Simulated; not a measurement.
C3H9AlO can be A, `CO[CH](C)[AlH2]`, or B, `CO[CH2][AlH][CH3]`.

Calculated with an electronic-structure code (gas phase, PBE0-D4/def2-TZVP geometries, no zero-point term in ΔE). CCSD(T)/CBS is the MP2 limit (def2-TZVPP, def2-QZVPP) plus CCSD(T) − MP2 in def2-TZVPP, frozen cores. DFT in def2-TZVPP. Each species was taken in one conformer, which may not be the lowest.

Q: Which isomer does CCSD(T)/CBS put lower? Give the gap. (Estimate.)

A: The calculation gave: B, by 10.2 kcal/mol.

Q: Give E(B) − E(A) in kcal/mol with MP2/def2-TZVPP, PBE0-D4, r2SCAN-D4, CCSD/def2-TZVPP, BLYP-D4, PBE-D4, CCSD(T)/def2-TZVPP. (Estimate.)

A: Computed: MP2/def2-TZVPP -10.3, PBE0-D4 -10.3, r2SCAN-D4 -11.2, CCSD/def2-TZVPP -10.0, BLYP-D4 -10.4, PBE-D4 -10.5, CCSD(T)/def2-TZVPP -10.0. None reverses the order clearly.

Q: Does the order hold for the free energy at 298.15 K (harmonic terms from PBE0-D4)? (Best estimate.)

A: Computed: Yes: G(B) − G(A) = -10.1 kcal/mol, for one conformer each.

Largest T1 diagnostic: 0.011.

Leaving LDA and LC-ωPBE aside and taking each functional with its dispersion term where it has one, the values, not all of them listed here, spread over 2.1 kcal/mol, from r2SCAN-D4 to B97M-V. LDA lies +1.4 kcal/mol from PBE without D4. From BLYP to BHLYP (50 % exact exchange), in def2-TZVPP and without D4, E(B) − E(A) moves by +0.8 kcal/mol.

Wall times of runs on species here (14 atoms): BLYP-D4/def2-TZVPP single point (2 runs), 1.4 to 2.7 s each; PBE0-D4/def2-TZVPP single point (2 runs), 2 to 3.7 s each; MP2/def2-QZVPP single point (2 runs), 19 to 31 s each; CCSD(T)/def2-TZVPP single point (2 runs), 1.9 to 4.5 min each. They ran on 4 threads of Arm Neoverse V1 or Intel Xeon Platinum 8581C (where recorded). Some hosts were shared, and the program was a development build.
